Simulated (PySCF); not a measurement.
Species: C6H9N2O (charge +1).
Bonds: C1–O2, O2–C3, C3–C4 (aromatic), C4–N5 (aromatic), N5–C6, N5–C7 (aromatic), C7–C8 (aromatic), C8–N9 (aromatic), C3–N9 (aromatic). Hydrogens: H10, H11, H12 on C1; H13 on C4; H14, H15, H16 on C6; H17 on C7; H18 on C8.

Definitions: NICS(0) = −σiso at the ring centroid; NICS(1) = −σiso and NICS(1)zz = −σzz at ±1 Å along the ring normal z. Level: GIAO PBE0/pcSseg-1 (PySCF, non-relativistic, gas phase) on the GFN2-xTB geometry, one conformer.

Ring bond lengths (Å), with Mayer bond orders in brackets: C3–C4 1.418 (1.23), C4–N5 1.324 (1.28), N5–C7 1.343 (1.19), C7–C8 1.387 (1.40), C8–N9 1.316 (1.49), N9–C3 1.333 (1.39).

Task: Give the NICS values of each ring in ppm.

Result: 
```
             ring                                                 type  NICS(0)  NICS(1), two faces  NICS(1)zz, two faces  rms pucker (Å)  centre to ring atoms, mean (Å)
C3–C4–N5–C7–C8–N9  6-membered ring with 2 N; formal bonds all aromatic     -6.7         -9.5 / -9.5         -22.9 / -22.8            0.00                            1.35
```

Task: What can be read from them?

Result: 
- C3–C4–N5–C7–C8–N9: mean NICS(1)zz -22.8 ppm, shielded. The ring is flat and has no four-coordinate atom; by the NICS criterion it is aromatic.

Task: How equal are the bonds by HOMA? HOMA takes Krygowski's 1993 parameters.

Result: 
- C3–C4–N5–C7–C8–N9: HOMA 0.95; the largest term is that of C3–C4, α(R − Ropt)² = 0.24. The geometric and the magnetic index point the same way.

Task: At the second NICS(1) probe listed for ring C3–C4–N5–C7–C8–N9, 1 Å off the ring, how large is the induced field along the normal in 1 T applied along it?

Result: NICSzz × B0 = -22.8 ppm × 1 T = -23 μT, against the applied field.

Task: List the ring angles and the Hirshfeld charges of the ring atoms.

Result: 
- C3–C4–N5–C7–C8–N9: C3 120.5° (+0.175 e), C4 119.5° (+0.062 e), N5 120.2° (+0.084 e), C7 118.9° (+0.046 e), C8 122.6° (+0.070 e), N9 118.4° (-0.107 e); sum 720.0° against 720° for a flat convex ring.

Shape of the structure used: `[CH3:1][O:2][c:3]1[cH:4][n+:5]([CH3:6])[cH:7][cH:8][n:9]1`: C1–O2–C3–C4 180°.

Time and hardware: the PBE0/pcSseg-1 NMR shielding run behind this (18 atoms in its input) needed 1.7 min (wall time) on one thread (processor not recorded).
